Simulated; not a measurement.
The nuclear charge of neutral fermium is varied continuously with 100 electrons held in [Rn] 5f12 7s2. All-electron calculation, Dirac Kohn-Sham, PBE, spin-unpolarised, spherical densities, point nucleus; open shells fill j = l - 1/2 first. Program: a radial shooting solver on a logarithmic mesh with Libxc functionals. By the Hellmann-Feynman theorem dE/dZ = E(electron-nucleus)/Z, the electronic potential at the nucleus.

\begin{tabular}{lrrrrr}
Z & E (hartree) & E(electron-nucleus)/Z (hartree) & HOMO & e(HOMO) (eV) & <r> HOMO (bohr) \\ \hline
99.8 & -34738.5677 & -921.601 & 5f7/2 & -1.661 & 1.183 \\
100 & -34923.2523 & -925.248 & 5f7/2 & -3.871 & 1.157 \\
100.2 & -35108.6676 & -928.907 & 7s1/2 & -5.345 & 3.699 \\
100.4 & -35294.8159 & -932.579 & 7s1/2 & -6.705 & 3.569 \\
100.6 & -35481.7000 & -936.264 & 7s1/2 & -8.135 & 3.455 \\
100.8 & -35669.3227 & -939.965 & 7s1/2 & -9.632 & 3.352 \\
101 & -35857.6870 & -943.680 & 7s1/2 & -11.190 & 3.260 \\
\end{tabular}

The central difference of E at Z = 100 is -925.250 hartree, to compare with the third column; the second derivative is -18.3 hartree.

Cost: 7 timed runs behind this took 0.25 to 0.73 s of wall time each (median 0.25 s), on one thread (processor not recorded).
